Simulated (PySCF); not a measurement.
Species: DCNQI `N#CN=C1C=CC(=NC#N)C=C1`, charge 0, multiplicity 1, gas phase. Level: B3LYP-D3(BJ)/def2-SVP (PySCF). B3LYP has the VWN-RPA correlation part, as in Gaussian.  1 Ha = 27.2114 eV.

| state (all at the geometry of the parent) | total energy (Ha) |
|---|---|
| parent, N electrons | -525.81917 |
| N − 1 electrons | -525.46576 |
| N + 1 electrons | -525.92788 |

The lowest singlet excitation (Tamm–Dancoff, same level and geometry) is 2.55 eV; the HOMO lies at -7.89 eV against the vacuum level. Excitations are Tamm–Dancoff values on a coarser integration grid. The basis has no diffuse functions, so Rydberg states are missing or too high.

Q: Work out the vertical ionisation energy, the vertical electron affinity and the fundamental gap. How much is the lowest singlet exciton bound, and how far is −ε(HOMO) from the ionisation energy?

A: IE = E(N − 1) − E(N) = 0.35341 Ha = 9.62 eV. EA = E(N) − E(N + 1) = 0.10871 Ha = 2.96 eV. Both are measured against an electron at rest far away. Fundamental gap IE − EA = 6.66 eV. The basis has no diffuse functions, which puts the anion too high, so the affinity is too small and the gap too large. Exciton binding = fundamental gap − S1 = 6.66 − 2.55 = 4.11 eV for the lone molecule; screening in a film lowers it. IE − (−ε(HOMO)) = 9.62 − 7.89 = 1.73 eV, which is zero for the exact functional.
